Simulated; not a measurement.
Values are calculated unless marked as measured or tabulated.
All-electron atom: Se IV in [Ar] 3d10 4s2 4p1. Code: a radial shooting solver on a logarithmic mesh with Libxc functionals. Model: scalar-relativistic Kohn-Sham, PBEsol, spin-polarised, spherical densities, finite nucleus; open shells are filled with parallel spins first; Fermi nuclear charge, rms radius 4.14 fm.

Normalised radial functions P(r) = r R(r), r in bohr:

r           3p up  4s down
0.00424    0.0085   0.0684
0.006326   0.0178   0.0934
0.009437   0.0365   0.1225
0.01397    0.0725   0.1498
0.02083    0.1409   0.1648
0.03083    0.2565   0.1463
0.046      0.4343   0.0684
0.06862    0.6431  -0.0777
0.1016     0.7594  -0.2346
0.1515     0.5627  -0.2642
0.226     -0.1128  -0.0234
0.3345    -0.9863   0.3477
0.499     -1.4116   0.4038
0.7385    -1.0633  -0.0976
1.102     -0.4349  -0.7367
1.644     -0.0853  -0.8587
2.432     -0.0064  -0.4638
3.629     -0.0001  -0.1043
5.37      0.0000  -0.0076

3p up: eigenvalue -189.23 eV, 1 radial node at r = 0.214 bohr, <r> = 0.589 bohr, 90 % of the charge inside 0.902 bohr. 4s down: eigenvalue -48.610 eV, 3 radial nodes at r = 0.0566, 0.232, 0.697 bohr, <r> = 1.64 bohr, 90 % of the charge inside 2.39 bohr.

Timing: the run behind this took 0.12 s (wall time) on one thread (processor not recorded).
